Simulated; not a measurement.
`C[SiH](C)[AlH][NH2]` + NH₃ → `[NH2][AlH][NH2]` + `C[SiH2]C`  (cleavage of the Al–Si bond)

Isolated molecules relaxed with PBE0-D4/def2-TZVP; ΔE leaves out vibrations. CBS: MP2 limit from def2 TZ/QZ plus the TZ coupled-cluster correction, frozen cores. This one scheme is used for every species. Functionals use def2-TZVPP. B3LYP here is the variant with VWN-RPA as its local correlation; programs differ in this. Each species was taken in one conformer, which may not be the lowest.

| level | ΔE (kJ/mol) | difference from CCSD(T)/CBS |
| --- | --- | --- |
| PBE-D4 | -73.2 | 20.2 |
| PBE0-D4 | -79.1 | 14.3 |
| B3LYP-D4 | -93.4 | 0.0 |
| ωB97X-V | -93.1 | 0.3 |
| PBE | -76.7 | 16.7 |
| r2SCAN | -93.7 | -0.3 |
| HF/def2-TZVPP | -112.7 | -19.3 |
| CCSD/def2-TZVPP | -95.9 | -2.5 |
| HF/CBS(def2) | -114.8 | -21.4 |
| MP2/CBS(def2) | -101.6 | -8.2 |
| CCSD(T)/CBS | -93.4 | 0 |

Largest T1 diagnostic among the species: 0.011.

From PBE to PBE0 (25 % exact exchange), in def2-TZVPP and without D4, ΔE moves by −6.0 kJ/mol. The D4 term adds +5.4 kJ/mol with B3LYP and +3.6 kJ/mol with PBE0; it sums over pairs of atoms, weighted by their polarisabilities, and B3LYP, whose exchange is more repulsive, gets the larger term. In def2-TZVPP, CCSD(T) changes the Hartree–Fock value by +20.5 kJ/mol (the triples alone add +3.6 kJ/mol) and MP2 changes it by +12.3 kJ/mol.

CCSD(T)/CBS has its own doubt, a few kJ/mol and more with outer-core shells, so smaller differences from it don't rank the levels.

Wall times of runs on species here (4 to 15 atoms): PBE-D4/def2-TZVPP single point (4 runs), 1.1 to 3.8 s each; B3LYP-D4/def2-TZVPP single point (4 runs), 0.83 to 8 s each; PBE0-D4/def2-TZVP relaxation (4 runs), 2.4 to 67 s each; PBE0-D4/def2-TZVP vibrational analysis (3 runs), 7.5 to 87 s each. They ran on 2 to 4 threads of various AMD EPYC, Arm Neoverse and Intel Xeon processors (where recorded). Some hosts were shared, so the times are rough. The program was a development build.
